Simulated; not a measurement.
Species: Ac I. Configuration: [Rn] 6d1 7s2 (the NIST ground configuration).

Method: scalar-relativistic Kohn-Sham, r2SCAN, spin-unpolarised, spherical densities, finite nucleus; meta-GGA in the generalised Kohn-Sham scheme; Fermi nuclear charge, rms radius 5.6697 fm; computed with a radial shooting solver on a logarithmic mesh with Libxc functionals.

Energy parts (eV):
| part | energy |
|---|---|
| total | -699183.92 |
| kinetic | 810814.24 |
| electron-nucleus | -1760028.65 |
| Hartree | 262144.38 |
| exchange-correlation | -12113.90 |

Orbitals (lengths in bohr, moments of r in powers of bohr):
orbital,occ.,eigenvalue (eV),<r^2>
1s,2,-107113.9,0.0002873
2s,2,-19809.93,0.004310
2p,6,-16641.20,0.003792
3s,2,-4954.297,0.02757
3p,6,-4063.440,0.02924
3d,10,-3247.107,0.02433
4s,2,-1239.486,0.1286
4p,6,-946.9791,0.1488
4d,10,-636.9100,0.1638
4f,14,-303.8980,0.1689
5s,2,-266.9528,0.5729
5p,6,-178.8399,0.7279
5d,10,-81.8525,1.051
6s,2,-41.6432,2.897
6p,6,-20.8514,4.411
6d,1,-2.1311,15.02
7s,2,-4.0331,21.75

The highest occupied level is 6d at -2.131 eV. The electron density at the nucleus is 5.308e+06 e/bohr^3 (large components only).

The calculation behind this took 0.2 s on one thread (processor not recorded).
